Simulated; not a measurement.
A short molecular-dynamics run on CH₈BFSi₂, SMILES `B[SiH2][SiH](C)F`.

```yaml
crystal:
  periodic: [false, false, false]
  atoms:
    - {symbol: B, position_ang: [-0.774579, 2.437581, 1.013954]}
    - {symbol: Si, position_ang: [-1.215349, 0.610579, 0.363190]}
    - {symbol: Si, position_ang: [0.851187, -0.275875, -0.355623]}
    - {symbol: C, position_ang: [0.751697, -2.091613, -0.744584]}
    - {symbol: F, position_ang: [1.937287, -0.060497, 0.814782]}
    - {symbol: H, position_ang: [-0.687708, 3.350325, 0.246644]}
    - {symbol: H, position_ang: [-0.500572, 2.637988, 2.159256]}
    - {symbol: H, position_ang: [-1.779368, -0.310961, 1.389640]}
    - {symbol: H, position_ang: [-2.094665, 0.581959, -0.841775]}
    - {symbol: H, position_ang: [1.343877, 0.480794, -1.539475]}
    - {symbol: H, position_ang: [1.729604, -2.471791, -1.051168]}
    - {symbol: H, position_ang: [0.046083, -2.261078, -1.562425]}
    - {symbol: H, position_ang: [0.412705, -2.662010, 0.122483]}
basis:
  gaussian: {orbitals: "6-31G*"}
hamiltonian: {xc: {name: BLYP}}
md: {timestep: 0.5 fs, n_steps: 20, ensemble: nve, temperature: 500, initial_velocities: maxwell_boltzmann, seed: 455}
```

```sh
$ dft run in.yaml --threads 4 --pin off --events-out ev --progress --plain --max-ram 10444MiB
```

```csv
step,time (fs),potential energy (eV),kinetic (eV),T (K),conserved (eV)
0,0.0,-20313.4776,0.7109,500,-20312.7666
1,0.5,-20313.4607,0.6944,488,-20312.7663
2,1.0,-20313.4222,0.6564,462,-20312.7657
3,1.5,-20313.3705,0.6054,426,-20312.7651
4,2.0,-20313.3156,0.5510,388,-20312.7645
5,2.5,-20313.2662,0.5020,353,-20312.7642
6,3.0,-20313.2281,0.4640,326,-20312.7640
7,3.5,-20313.2035,0.4395,309,-20312.7641
8,4.0,-20313.1919,0.4277,301,-20312.7642
9,4.5,-20313.1907,0.4263,300,-20312.7645
10,5.0,-20313.1965,0.4318,304,-20312.7647
11,5.5,-20313.2057,0.4409,310,-20312.7649
12,6.0,-20313.2151,0.4500,316,-20312.7651
13,6.5,-20313.2211,0.4558,321,-20312.7653
14,7.0,-20313.2206,0.4552,320,-20312.7655
15,7.5,-20313.2110,0.4454,313,-20312.7656
16,8.0,-20313.1907,0.4252,299,-20312.7656
17,8.5,-20313.1611,0.3958,278,-20312.7653
18,9.0,-20313.1265,0.3617,254,-20312.7648
19,9.5,-20313.0947,0.3304,232,-20312.7643
20,10.0,-20313.0738,0.3099,218,-20312.7639
```

Velocities are drawn at the set temperature; a run this short doesn't reach equilibrium.

Frames (Å, forces in eV/Å):

```xyz
13
time=0.0 fs
B    -0.775    2.438    1.014   -0.080    0.041    0.017
Si   -1.215    0.611    0.363   -0.042    0.108    0.015
Si    0.851   -0.276   -0.356   -0.441    0.157   -0.415
C     0.752   -2.092   -0.745   -0.044   -0.120   -0.077
F     1.937   -0.060    0.815    0.749    0.154    0.779
H    -0.688    3.350    0.247    0.026    0.132   -0.081
H    -0.501    2.638    2.159    0.053    0.047    0.146
H    -1.779   -0.311    1.390   -0.098   -0.136    0.119
H    -2.095    0.582   -0.842   -0.138   -0.025   -0.154
H     1.344    0.481   -1.539    0.036    0.127   -0.237
H     1.730   -2.472   -1.051    0.294   -0.158   -0.101
H     0.046   -2.261   -1.562   -0.213   -0.113   -0.263
H     0.413   -2.662    0.122   -0.100   -0.215    0.250
13
time=0.5 fs
B    -0.774    2.439    1.013   -0.033    0.148    0.460
Si   -1.217    0.611    0.363    0.226    0.204    0.170
Si    0.849   -0.276   -0.358   -0.300    0.256   -0.287
C     0.754   -2.089   -0.742   -0.018   -0.107    0.142
F     1.941   -0.064    0.815    0.631    0.145    0.667
H    -0.695    3.346    0.234    0.054    0.094    0.002
H    -0.514    2.650    2.184   -0.038   -0.024   -0.386
H    -1.770   -0.309    1.388   -0.163   -0.206    0.179
H    -2.083    0.599   -0.833   -0.315   -0.051   -0.363
H     1.346    0.480   -1.541    0.025    0.124   -0.229
H     1.726   -2.468   -1.053    0.466   -0.214   -0.062
H     0.065   -2.260   -1.560   -0.481   -0.154   -0.484
H     0.407   -2.655    0.127   -0.056   -0.212    0.191
13
time=1.0 fs
B    -0.774    2.440    1.013   -0.012    0.250    0.826
Si   -1.220    0.611    0.363    0.483    0.288    0.327
Si    0.848   -0.277   -0.360   -0.154    0.358   -0.168
C     0.757   -2.086   -0.739    0.000   -0.124    0.339
F     1.944   -0.068    0.816    0.512    0.138    0.554
H    -0.703    3.342    0.220    0.081    0.051    0.091
H    -0.527    2.662    2.209   -0.100   -0.089   -0.846
H    -1.762   -0.308    1.387   -0.222   -0.270    0.231
H    -2.072    0.616   -0.825   -0.486   -0.072   -0.567
H     1.348    0.480   -1.543    0.012    0.115   -0.213
H     1.724   -2.465   -1.055    0.604   -0.257   -0.014
H     0.083   -2.259   -1.560   -0.713   -0.190   -0.672
H     0.401   -2.649    0.131   -0.005   -0.199    0.113
13
time=1.5 fs
B    -0.774    2.442    1.012   -0.016    0.344    1.108
Si   -1.222    0.610    0.364    0.717    0.359    0.477
Si    0.846   -0.277   -0.362   -0.007    0.463   -0.058
C     0.760   -2.084   -0.736    0.005   -0.175    0.477
F     1.948   -0.071    0.816    0.393    0.132    0.442
H    -0.710    3.338    0.207    0.106    0.006    0.180
H    -0.540    2.673    2.231   -0.136   -0.145   -1.225
H    -1.754   -0.307    1.387   -0.275   -0.323    0.272
H    -2.062    0.633   -0.819   -0.641   -0.088   -0.752
H     1.350    0.480   -1.546   -0.005    0.102   -0.189
H     1.723   -2.463   -1.056    0.694   -0.282    0.044
H     0.099   -2.259   -1.561   -0.887   -0.215   -0.800
H     0.396   -2.642    0.136    0.050   -0.179    0.024
13
time=2.0 fs
B    -0.774    2.444    1.012   -0.041    0.424    1.312
Si   -1.224    0.611    0.364    0.916    0.413    0.607
Si    0.844   -0.278   -0.364    0.140    0.570    0.043
C     0.763   -2.081   -0.734   -0.010   -0.264    0.525
F     1.951   -0.075    0.817    0.276    0.127    0.331
H    -0.717    3.335    0.195    0.131   -0.036    0.266
H    -0.554    2.684    2.250   -0.149   -0.190   -1.521
H    -1.746   -0.307    1.387   -0.319   -0.363    0.298
H    -2.054    0.650   -0.814   -0.768   -0.099   -0.902
H     1.352    0.480   -1.548   -0.024    0.085   -0.159
H     1.723   -2.461   -1.058    0.729   -0.287    0.114
H     0.113   -2.260   -1.563   -0.985   -0.223   -0.845
H     0.390   -2.637    0.142    0.105   -0.156   -0.070
13
time=2.5 fs
B    -0.774    2.445    1.012   -0.082    0.487    1.443
Si   -1.226    0.611    0.364    1.068    0.452    0.705
Si    0.842   -0.278   -0.366    0.285    0.676    0.135
C     0.765   -2.079   -0.731   -0.045   -0.391    0.466
F     1.955   -0.079    0.818    0.160    0.124    0.222
H    -0.724    3.331    0.183    0.154   -0.074    0.347
H    -0.568    2.695    2.266   -0.145   -0.226   -1.739
H    -1.739   -0.308    1.388   -0.353   -0.387    0.307
H    -2.048    0.666   -0.811   -0.859   -0.109   -1.002
H     1.354    0.481   -1.552   -0.044    0.064   -0.123
H     1.726   -2.460   -1.059    0.706   -0.270    0.195
H     0.125   -2.260   -1.568   -1.002   -0.213   -0.796
H     0.385   -2.632    0.146    0.158   -0.135   -0.160
13
time=3.0 fs
B    -0.774    2.447    1.013   -0.137    0.532    1.513
Si   -1.228    0.611    0.365    1.168    0.476    0.762
Si    0.840   -0.278   -0.368    0.425    0.781    0.219
C     0.768   -2.076   -0.728   -0.096   -0.549    0.300
F     1.958   -0.082    0.818    0.048    0.122    0.117
H    -0.730    3.327    0.172    0.176   -0.105    0.418
H    -0.582    2.705    2.278   -0.127   -0.251   -1.886
H    -1.734   -0.310    1.390   -0.377   -0.394    0.298
H    -2.043    0.682   -0.811   -0.907   -0.118   -1.042
H     1.356    0.482   -1.556   -0.066    0.041   -0.084
H     1.730   -2.459   -1.060    0.630   -0.234    0.282
H     0.134   -2.262   -1.575   -0.942   -0.183   -0.657
H     0.380   -2.627    0.151    0.205   -0.118   -0.239
13
time=3.5 fs
B    -0.774    2.449    1.013   -0.201    0.557    1.527
Si   -1.229    0.611    0.365    1.212    0.487    0.774
Si    0.839   -0.279   -0.371    0.560    0.882    0.296
C     0.771   -2.074   -0.724   -0.155   -0.728    0.045
F     1.962   -0.086    0.819   -0.061    0.122    0.015
H    -0.736    3.323    0.162    0.197   -0.127    0.478
H    -0.597    2.715    2.285   -0.098   -0.266   -1.967
H    -1.729   -0.313    1.392   -0.391   -0.384    0.270
H    -2.041    0.698   -0.813   -0.907   -0.130   -1.018
H     1.358    0.482   -1.559   -0.088    0.017   -0.043
H     1.736   -2.460   -1.061    0.511   -0.183    0.372
H     0.141   -2.264   -1.583   -0.821   -0.139   -0.445
H     0.375   -2.622    0.155    0.243   -0.109   -0.303
13
time=4.0 fs
B    -0.774    2.451    1.015   -0.274    0.559    1.491
Si   -1.231    0.611    0.365    1.202    0.488    0.740
Si    0.837   -0.279   -0.373    0.687    0.977    0.367
C     0.774   -2.072   -0.721   -0.214   -0.914   -0.271
F     1.966   -0.089    0.820   -0.165    0.124   -0.082
H    -0.742    3.318    0.153    0.218   -0.140    0.523
H    -0.612    2.724    2.287   -0.061   -0.272   -1.984
H    -1.725   -0.317    1.395   -0.395   -0.357    0.224
H    -2.041    0.714   -0.818   -0.863   -0.147   -0.930
H     1.360    0.483   -1.563   -0.109   -0.006   -0.002
H     1.743   -2.460   -1.060    0.363   -0.121    0.459
H     0.146   -2.266   -1.592   -0.659   -0.084   -0.188
H     0.371   -2.618    0.158    0.272   -0.107   -0.348
13
time=4.5 fs
B    -0.774    2.453    1.016   -0.352    0.539    1.407
Si   -1.232    0.611    0.366    1.146    0.482    0.668
Si    0.835   -0.279   -0.375    0.806    1.062    0.434
C     0.776   -2.070   -0.718   -0.264   -1.095   -0.617
F     1.969   -0.093    0.820   -0.265    0.127   -0.175
H    -0.747    3.313    0.146    0.237   -0.142    0.554
H    -0.627    2.732    2.284   -0.018   -0.266   -1.938
H    -1.722   -0.321    1.399   -0.390   -0.315    0.163
H    -2.043    0.729   -0.825   -0.780   -0.169   -0.788
H     1.361    0.484   -1.567   -0.128   -0.029    0.038
H     1.750   -2.461   -1.058    0.199   -0.055    0.538
H     0.149   -2.268   -1.602   -0.479   -0.026    0.087
H     0.368   -2.614    0.160    0.289   -0.114   -0.372
13
time=5.0 fs
B    -0.774    2.455    1.018   -0.435    0.494    1.273
Si   -1.234    0.611    0.367    1.053    0.472    0.566
Si    0.834   -0.279   -0.377    0.915    1.137    0.497
C     0.779   -2.068   -0.715   -0.300   -1.258   -0.961
F     1.973   -0.096    0.821   -0.360    0.131   -0.262
H    -0.751    3.308    0.139    0.255   -0.133    0.567
H    -0.642    2.740    2.277    0.031   -0.248   -1.825
H    -1.719   -0.327    1.403   -0.378   -0.260    0.091
H    -2.047    0.744   -0.834   -0.668   -0.198   -0.603
H     1.362    0.485   -1.571   -0.146   -0.048    0.075
H     1.759   -2.462   -1.055    0.036    0.009    0.603
H     0.152   -2.270   -1.612   -0.298    0.031    0.353
H     0.366   -2.610    0.162    0.294   -0.130   -0.374
13
time=5.5 fs
B    -0.774    2.458    1.020   -0.521    0.422    1.083
Si   -1.235    0.612    0.367    0.935    0.458    0.446
Si    0.832   -0.279   -0.379    1.014    1.200    0.559
C     0.781   -2.067   -0.713   -0.321   -1.393   -1.279
F     1.976   -0.100    0.822   -0.449    0.137   -0.345
H    -0.755    3.302    0.134    0.272   -0.112    0.564
H    -0.657    2.747    2.266    0.084   -0.215   -1.641
H    -1.718   -0.333    1.407   -0.360   -0.197    0.010
H    -2.053    0.758   -0.844   -0.535   -0.231   -0.393
H     1.363    0.485   -1.575   -0.160   -0.065    0.107
H     1.767   -2.463   -1.051   -0.116    0.069    0.652
H     0.153   -2.273   -1.620   -0.131    0.080    0.590
H     0.364   -2.606    0.162    0.288   -0.153   -0.354
13
time=6.0 fs
B    -0.775    2.460    1.022   -0.607    0.322    0.832
Si   -1.237    0.612    0.368    0.804    0.444    0.320
Si    0.831   -0.278   -0.381    1.103    1.247    0.620
C     0.784   -2.065   -0.710   -0.330   -1.493   -1.554
F     1.980   -0.103    0.822   -0.532    0.144   -0.423
H    -0.758    3.296    0.131    0.287   -0.082    0.543
H    -0.672    2.754    2.250    0.138   -0.165   -1.378
H    -1.718   -0.339    1.412   -0.337   -0.128   -0.074
H    -2.060    0.772   -0.855   -0.393   -0.267   -0.170
H     1.363    0.486   -1.578   -0.172   -0.078    0.134
H     1.775   -2.464   -1.045   -0.245    0.118    0.681
H     0.155   -2.275   -1.628    0.013    0.119    0.784
H     0.363   -2.603    0.162    0.271   -0.182   -0.315
13
time=6.5 fs
B    -0.775    2.463    1.025   -0.693    0.190    0.513
Si   -1.238    0.613    0.369    0.670    0.430    0.197
Si    0.829   -0.278   -0.383    1.182    1.279    0.682
C     0.786   -2.064   -0.708   -0.329   -1.556   -1.773
F     1.983   -0.107    0.823   -0.611    0.153   -0.496
H    -0.760    3.290    0.128    0.302   -0.041    0.505
H    -0.687    2.760    2.232    0.193   -0.095   -1.031
H    -1.718   -0.346    1.416   -0.312   -0.056   -0.160
H    -2.067    0.785   -0.867   -0.250   -0.305    0.050
H     1.363    0.486   -1.581   -0.180   -0.086    0.154
H     1.782   -2.464   -1.037   -0.345    0.156    0.689
H     0.156   -2.277   -1.633    0.129    0.147    0.927
H     0.362   -2.600    0.161    0.244   -0.215   -0.259
13
time=7.0 fs
B    -0.776    2.465    1.027   -0.776    0.026    0.120
Si   -1.239    0.613    0.369    0.540    0.416    0.085
Si    0.828   -0.278   -0.384    1.249    1.295    0.745
C     0.789   -2.064   -0.706   -0.324   -1.580   -1.928
F     1.987   -0.110    0.823   -0.683    0.162   -0.563
H    -0.762    3.284    0.127    0.315    0.009    0.451
H    -0.701    2.766    2.211    0.247   -0.001   -0.595
H    -1.719   -0.353    1.419   -0.286    0.015   -0.242
H    -2.076    0.798   -0.879   -0.114   -0.343    0.258
H     1.362    0.486   -1.584   -0.183   -0.089    0.168
H     1.789   -2.464   -1.028   -0.411    0.180    0.677
H     0.157   -2.278   -1.636    0.215    0.160    1.014
H     0.362   -2.598    0.160    0.210   -0.249   -0.191
13
time=7.5 fs
B    -0.777    2.468    1.030   -0.852   -0.170   -0.342
Si   -1.240    0.613    0.370    0.421    0.403   -0.013
Si    0.827   -0.277   -0.386    1.307    1.293    0.811
C     0.791   -2.063   -0.705   -0.318   -1.567   -2.012
F     1.990   -0.114    0.824   -0.750    0.173   -0.626
H    -0.763    3.278    0.127    0.327    0.066    0.382
H    -0.714    2.772    2.188    0.296    0.117   -0.075
H    -1.721   -0.359    1.422   -0.259    0.083   -0.318
H    -2.084    0.810   -0.890    0.011   -0.378    0.445
H     1.361    0.486   -1.587   -0.183   -0.088    0.174
H     1.795   -2.464   -1.017   -0.439    0.190    0.644
H     0.160   -2.279   -1.637    0.269    0.160    1.044
H     0.363   -2.597    0.157    0.171   -0.281   -0.115
13
time=8.0 fs
B    -0.778    2.471    1.032   -0.919   -0.393   -0.854
Si   -1.241    0.614    0.371    0.315    0.391   -0.094
Si    0.826   -0.277   -0.388    1.354    1.274    0.880
C     0.793   -2.063   -0.704   -0.314   -1.520   -2.021
F     1.993   -0.117    0.824   -0.811    0.185   -0.685
H    -0.763    3.272    0.128    0.337    0.129    0.299
H    -0.727    2.778    2.165    0.337    0.257    0.507
H    -1.724   -0.366    1.425   -0.233    0.146   -0.386
H    -2.093    0.820   -0.899    0.122   -0.409    0.609
H     1.360    0.485   -1.588   -0.178   -0.081    0.173
H     1.799   -2.463   -1.005   -0.429    0.184    0.591
H     0.162   -2.280   -1.635    0.290    0.145    1.015
H     0.364   -2.596    0.155    0.129   -0.307   -0.037
13
time=8.5 fs
B    -0.779    2.473    1.035   -0.972   -0.633   -1.381
Si   -1.242    0.614    0.372    0.224    0.381   -0.157
Si    0.825   -0.276   -0.390    1.392    1.240    0.952
C     0.795   -2.064   -0.703   -0.315   -1.441   -1.950
F     1.996   -0.121    0.825   -0.867    0.197   -0.739
H    -0.763    3.266    0.130    0.347    0.195    0.206
H    -0.739    2.785    2.144    0.367    0.410    1.114
H    -1.727   -0.372    1.426   -0.209    0.202   -0.443
H    -2.101    0.830   -0.908    0.218   -0.437    0.744
H     1.358    0.485   -1.590   -0.170   -0.069    0.165
H     1.803   -2.462   -0.991   -0.382    0.165    0.522
H     0.166   -2.280   -1.631    0.279    0.115    0.929
H     0.365   -2.596    0.153    0.089   -0.325    0.038
13
time=9.0 fs
B    -0.780    2.475    1.037   -1.009   -0.871   -1.865
Si   -1.243    0.615    0.372    0.150    0.372   -0.205
Si    0.824   -0.275   -0.391    1.420    1.190    1.027
C     0.797   -2.064   -0.703   -0.320   -1.337   -1.799
F     1.999   -0.124    0.825   -0.918    0.210   -0.788
H    -0.761    3.261    0.132    0.355    0.263    0.107
H    -0.750    2.793    2.125    0.384    0.561    1.684
H    -1.730   -0.378    1.427   -0.187    0.250   -0.489
H    -2.109    0.839   -0.914    0.297   -0.459    0.852
H     1.356    0.484   -1.591   -0.157   -0.053    0.150
H     1.805   -2.460   -0.976   -0.301    0.132    0.439
H     0.170   -2.281   -1.625    0.235    0.071    0.784
H     0.366   -2.596    0.150    0.051   -0.331    0.103
13
time=9.5 fs
B    -0.782    2.478    1.038   -1.029   -1.080   -2.233
Si   -1.244    0.616    0.373    0.092    0.364   -0.239
Si    0.824   -0.274   -0.392    1.440    1.127    1.104
C     0.799   -2.065   -0.703   -0.326   -1.212   -1.568
F     2.002   -0.127    0.825   -0.964    0.224   -0.833
H    -0.759    3.257    0.134    0.362    0.329    0.005
H    -0.761    2.802    2.110    0.387    0.688    2.142
H    -1.734   -0.383    1.426   -0.167    0.290   -0.523
H    -2.116    0.846   -0.919    0.359   -0.475    0.932
H     1.353    0.483   -1.592   -0.142   -0.033    0.128
H     1.807   -2.459   -0.959   -0.191    0.090    0.345
H     0.175   -2.280   -1.616    0.159    0.013    0.585
H     0.368   -2.597    0.148    0.020   -0.323    0.154
13
time=10.0 fs
B    -0.784    2.479    1.040   -1.033   -1.232   -2.417
Si   -1.245    0.616    0.374    0.049    0.358   -0.259
Si    0.823   -0.273   -0.394    1.451    1.052    1.182
C     0.801   -2.066   -0.703   -0.330   -1.073   -1.263
F     2.004   -0.131    0.825   -1.004    0.237   -0.874
H    -0.756    3.253    0.137    0.368    0.390   -0.093
H    -0.770    2.813    2.100    0.379    0.766    2.414
H    -1.739   -0.388    1.424   -0.151    0.319   -0.544
H    -2.122    0.853   -0.921    0.405   -0.486    0.985
H     1.350    0.482   -1.592   -0.123   -0.009    0.101
H     1.809   -2.456   -0.942   -0.061    0.039    0.244
H     0.180   -2.280   -1.607    0.054   -0.059    0.337
H     0.370   -2.600    0.146   -0.005   -0.301    0.188
```

Hardware: 4 threads of an AMD EPYC 7B13 on a shared host. Wall time 20 s, peak host memory 0.49 GiB.
